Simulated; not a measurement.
Someone proposes this structure and relaxes it. ZnH2 (intended: bonds Zn1–H2, Zn1–H3), bond Zn1-H3 stretched by 1.4 A.

```xyz
3

Zn     0.0766    -0.4597     0.0248
H      0.3230    -1.9377     0.1045
H     -0.3997     2.3973    -0.1293
```
Charge 0, spin multiplicity 3.

Level of theory: frozen-core MP2/def2-TZVP, unrestricted.

After 17 energy evaluations the energy has fallen by 35.24 kJ/mol and it ends as separated HZn + H (closest contact Zn1···H3 5.6 Å). The end point (C∞v): two very soft modes (16i cm⁻¹, 16i cm⁻¹) between the nearly free pieces, too small to establish a saddle point.

Final geometry:
```xyz
3

Zn     0.2218    -1.3301     0.0730
H      0.4802    -2.8813     0.1546
H     -0.7022     4.2113    -0.2275
```

Another start of this set ends 9.54 kJ/mol lower at this level (the intended structure, bonds Zn1–H2, Zn1–H3; C2v). At the end point <S²> of the reference = 2.01. Frozen core orbitals: 5, fewer than the noble-gas cores hold. The multiplicity was held at 3; other spin states were not compared. This triplet is an excited state: ground-state ZnH2 is a linear closed-shell singlet. Which piece holds the spin is not read from the run. Distances between the pieces and their soft modes are only loosely converged. Bonds are judged by distance (1.2 times the sum of covalent radii, 1.32 for bridging hydrogen, 1.5 where pieces are held stiffly; atoms across a flat four-ring of two O, N, S or halogen bridges, and doubly bridged s-block atoms, are not joined).
